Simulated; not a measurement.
Ionisation ladder of bromine, from Br22+ to Br34+. Each ion is in the ground configuration listed by NIST, and IE = E(next ion) - E(this ion), with E = 0 for the bare nucleus. Calculated with a radial shooting solver on a logarithmic mesh with Libxc functionals: scalar-relativistic Kohn-Sham, BLYP, spin-polarised, spherical densities, finite nucleus; open shells are filled with parallel spins first; Fermi nuclear charge, rms radius 4.1629 fm.

species  configuration  E (hartree)  IE, Delta-SCF (eV)  -e(HOMO) (eV)     HOMO  <r> HOMO (bohr)  IE, NIST (eV)       kind  error (eV)
Br22+     [Ne] 3s2 3p1  -2305.75630              964.69         941.28    3p up            0.455            963  semi-emp.        +1.7
Br23+         [Ne] 3s2  -2270.30468              1070.3         1049.2       3s            0.462           1071  semi-emp.        -0.3
Br24+         [Ne] 3s1  -2230.97151              1123.3         1101.4    3s up            0.458         1119.2  semi-emp.        +4.1
Br25+             [Ne]  -2189.69107              2746.8         2679.6       2p            0.162           2731  semi-emp.       +15.4
Br26+     [He] 2s2 2p5  -2088.74689              2882.6         2815.3  2p down            0.160           2869  semi-emp.       +13.6
Br27+     [He] 2s2 2p4  -1982.81157              3017.4         2950.9  2p down            0.158           3021  semi-emp.        -3.6
Br28+     [He] 2s2 2p3  -1871.92328              3202.9         3131.0    2p up            0.155           3169  semi-emp.       +33.9
Br29+     [He] 2s2 2p2  -1754.21893              3347.8         3275.9    2p up            0.153           3361  semi-emp.       -13.2
Br30+     [He] 2s2 2p1  -1631.18907              3491.1         3420.4    2p up            0.151           3523  semi-emp.       -32.0
Br31+         [He] 2s2  -1502.89467              3734.4         3681.6       2s            0.175           3735  semi-emp.        -0.6
Br32+         [He] 2s1  -1365.65816              3875.2         3820.9    2s up            0.174         3869.0     theory        +6.2
Br33+             [He]  -1223.24703             16340.5        16120.4       1s           0.0424        16317.0     theory       +23.4
Br34+              1s1   -622.74635             16945.8        16721.7    1s up           0.0419        16937.1     theory        +8.6

Reference values: NIST Atomic Spectra Database (exp. = measured, semi-emp. = semi-empirical, theory = theoretical value adopted there). Errors are taken from the NIST values before rounding. The ionisation energy per charge of the ion left behind rises most, in proportion, at Br33+ ([He]), from 117.43 to 480.60 eV. Against the entries that are not theoretical the mean signed error is +0.1 % and the largest +1.1 %. Open shells are spherical and high-spin; term and fine-structure splittings are not resolved.

Run times: 13 timed runs behind this needed 0.03 to 0.12 s of wall time each (median 0.08 s), on one thread (processor not recorded).
